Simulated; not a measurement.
Reactions of C₃H₇BO (`CBC(C)=O`).

Calculated with an electronic-structure code (gas phase, PBE0-D4/def2-TZVP geometries, no zero-point term in ΔE). CCSD(T)/CBS is the MP2 limit (def2-TZVPP, def2-QZVPP) plus CCSD(T) − MP2 in def2-TZVPP, frozen cores. This one scheme is used for every species. def2 core potentials past Kr. For Ge, I, Te outer-core shells are correlated without core-valence functions, which leaves a few kJ/mol of doubt a bond. Scalar relativity is left out up to krypton. One conformer a species, not always the lowest. Close contacts that the SMILES don't draw, and that count in the energies: O···B 1.75 Å in `BC(C)=O`.

**Question.** Order these by ΔE at CCSD(T)/CBS, lowest first. (An estimate is asked.)
A. `CBC(C)=O` + `OC1NCS1` → `CN1CSC1O` + `CBC=O`
B. `CBC(C)=O` + `[CH3][GeH2][SH]` → `BC(C)=O` + `C[S][GeH2][CH3]`
C. `CBC(C)=O` + `BSC` → `BBC(C)=O` + `CSC`
D. `CBC(C)=O` + `CC[Te]C` → `CB[Te]C` + `CCC(C)=O`
E. `CBC(C)=O` + `B[SiH](O)[SiH3]` → `CB[SiH](O)[SiH3]` + `BC(C)=O`
F. `CBC(C)=O` + `O[SiH2]F` → `CBO[SiH2]F` + acetaldehyde
G. `CBC(C)=O` + `C=C(Cl)I` → `C=C(I)BC` + `CC(=O)Cl`
H. `CBC(C)=O` + `CC(C)C(C)C` → `CC(=O)C(C)(C)C(C)C` + `BC`

**Answer.** F (-138.0 kJ/mol), D (-104.3 kJ/mol), G (-95.2 kJ/mol), E (-1.3 kJ/mol), H (+13.1 kJ/mol), A (+29.1 kJ/mol), B (+60.4 kJ/mol), C (+161.2 kJ/mol).

Largest T1 diagnostic: 0.019, for `BBC(C)=O`.

Wall times of runs on species here: CCSD(T)/def2-TZVPP single point (24 runs), 4.8 s to 13 min each. They ran on 2 to 4 threads of various AMD EPYC, Arm Neoverse and Intel Xeon processors (where recorded), plus one NVIDIA H100 GPU for 4 of the runs. Some shared hosts and GPUs; development build.
